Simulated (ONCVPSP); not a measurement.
Al (Z = 13): excitation energies, all-electron against ONCV

aluminium (Al), optimised norm-conserving Vanderbilt (ONCV), made with ONCVPSP 4.0.1 (PBEsol, non-relativistic). Core [He], reference 2s2 2p6 3s2 3p1. Waves: 2s+3s: rc 1.10 bohr, ncon 4, nbas 7, qcut 8.3 1/bohr, 2 projectors; 2p+3p: rc 1.20 bohr, ncon 4, nbas 7, qcut 13.4 1/bohr, 2 projectors. Local part: polynomial inside 0.90 bohr (lpopt 5, dvloc0 6 Ha). Core correction: none.

Energies are relative to the spin-unpolarised reference configuration 2s2 2p6 3s2 3p1; without spin polarisation the order of configurations can differ from experiment. Not all tests gave a result: 1 of 4 tests not solved or not reliable.

```json
{"valence configuration": "2s2 2p6 3s2 3p0", "charge": "+1", "ΔE all-electron (eV)": "5.746", "error AE − PS (meV)": "+0.3"}
{"valence configuration": "2s2 2p6 3s1 3p0", "charge": "+2", "ΔE all-electron (eV)": "24.883", "error AE − PS (meV)": "-0.3"}
{"valence configuration": "2s2 2p6 3s1 3p1", "charge": "+1", "ΔE all-electron (eV)": "11.499", "error AE − PS (meV)": "-0.5"}
```

Run time: the ONCVPSP run behind this took 3.6 s (wall time) on one thread (processor not recorded).
